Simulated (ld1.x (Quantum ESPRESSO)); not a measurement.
# Logarithmic derivatives: V, PAW

```
Element                 : vanadium (V)
Generator               : ld1.x (Quantum ESPRESSO) 7.5
Type                    : PAW
Functional              : PBE
Relativity              : scalar-relativistic
Frozen core             : [Ne]
Valence charge          : 13
Reference configuration : 3s2 3p6 3d3 4s2 4p0
Partial waves           : 3s (bound): rcut 1.25, rcutus 1.70 bohr; 4s (bound): rcut 1.25, rcutus 1.70 bohr; 3p (bound): rcut 1.40, rcutus 1.55 bohr; 4p (bound, empty): rcut 1.40, rcutus 1.55 bohr; 3d (bound): rcut 1.25, rcutus 1.35 bohr; 3d channel at 2.4 Ry: rcut 1.25, rcutus 1.35 bohr
Local potential         : all-electron potential smoothed inside 1.30 bohr (lloc = -1)
Core correction         : Bessel-smoothed model core inside 0.85 bohr
Augmentation charge     : PSQ, inside the norm-conserving radii
```

The phase is arctan(r·u′/u) with u = r·R(r), unwrapped; energies in Ry, scanned from -7 to 5 Ry. A pole is an energy at which the radial function vanishes at the test radius. The pseudo phase is shifted by a multiple of π to meet the all-electron one at the reference energy, and phase errors are pseudo minus all-electron; the curves can meet again beyond the range given. Levels narrower than the energy grid can be missing from the lists of poles.

For each channel, where are the poles, and over which energies does the pseudopotential scatter like the atom?

```csv
channel,radius (bohr),reference energy (Ry),"poles, all-electron","poles, pseudo",unbroken range about the reference energy with phases within 0.05 rad,phase error 1 Ry above the reference energy (rad)
s,1.86,-0.35,-4.84,-4.84,the whole range,+0.003
p,1.86,-0.11,-2.76,"-2.99, -2.87",-2.9 to 1.7,-0.007
d,1.86,-0.38,0.51,0.51,the whole range,+0.000
```

The ghost test of this file was not conclusive. Its overlap operator is not positive definite in a basis up to 400 Ry (lowest eigenvalue p -2.75), so the file is unfit for use: the generalised eigenproblem breaks down once the basis is large enough, and its test numbers describe a broken file.

Phases in the p channel:

```tsv
E (Ry)	all-electron	pseudo
-7.00	1.332	4.480
-6.48	1.315	4.465
-5.96	1.294	4.445
-5.44	1.264	4.417
-4.92	1.215	4.373
-4.40	1.118	4.287
-3.88	0.792	3.996
-3.36	-0.980	2.174
-2.84	-1.542	-1.577
-2.32	-1.675	-1.687
-1.80	-1.743	-1.750
-1.28	-1.794	-1.797
-0.76	-1.841	-1.842
-0.24	-1.892	-1.892
0.28	-1.953	-1.954
0.80	-2.034	-2.039
1.32	-2.152	-2.173
1.84	-2.341	-2.411
2.36	-2.666	-2.875
2.88	-3.182	-3.562
3.40	-3.719	-4.064
3.92	-4.071	-4.322
4.44	-4.273	-4.464
4.96	-4.397	-4.553
```

Cost: the run behind this took 1.2 s (wall time) on one thread (processor not recorded).
